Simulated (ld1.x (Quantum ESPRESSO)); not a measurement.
**Sc: PAW pseudisation with PBE, scalar-relativistic reference atom.**

```
Element                 : Sc (Z = 21)
Generator               : ld1.x (Quantum ESPRESSO) 7.5
Type                    : PAW
Functional              : PBE
Relativity              : scalar-relativistic
Frozen core             : [Ar]
Valence charge          : 3
Reference configuration : 3d1 4s2 4p0
Partial waves           : 4s (bound): rcut 2.30, rcutus 3.10 bohr; 4s channel at 2.8 Ry: rcut 2.30, rcutus 3.10 bohr; 4p (bound, empty): rcut 3.40, rcutus 4.05 bohr; 4p channel at 2.85 Ry: rcut 3.40, rcutus 4.05 bohr; 3d (bound): rcut 2.30, rcutus 2.75 bohr; 3d channel at 0.75 Ry: rcut 2.30, rcutus 2.75 bohr
Local potential         : all-electron potential smoothed inside 4.00 bohr (lloc = -1)
Core correction         : Bessel-smoothed model core inside 2.00 bohr
Augmentation charge     : BESSEL, radius 2.60 bohr
```

All-electron outer shells of the reference configuration (PBE, scalar-relativistic, ld1.x):

```tsv
shell	level (eV)	outermost node (bohr)	outermost maximum (bohr)
3s	-55.04	0.42	0.92
3p	-33.63	0.39	0.97
4s	-4.18	1.33	3.14
3d	-3.23	–	1.10
4p	-1.47	1.49	4.03
```

Q: Does the generator finish with these settings?

A: Yes, a potential is produced and its reference levels are reproduced.

Q: Estimate the cutoffs (Ry, on a coarse ladder) from which the occupation-weighted sum of valence levels, in a spherical-Bessel basis at the reference potential, stays within 10 and 1 mRy of its value at 400 Ry.

A: 10 Ry and 12 Ry.

Q: Does the potential have ghost states?

A: No extra level below or beside the all-electron valence levels (s, p, d, f tested).

Q: Is the overlap operator S = 1 + Σ q|β⟩⟨β| positive definite (Bessel basis up to 400 Ry)?

A: Yes: its lowest eigenvalue is 0.16 (d channel).

Q: Which valence shell sets the plane-wave cutoff?

A: 3d: its level needs 12 Ry to come within 1 mRy, against 6 Ry for 4s.

Its largest configuration-test error is -24 meV (3d1 4s0 4p0). Test run stopped at test 4 of 7 (negative rho).

Run time: the calculation behind this took 1.6 s on one thread (processor not recorded).
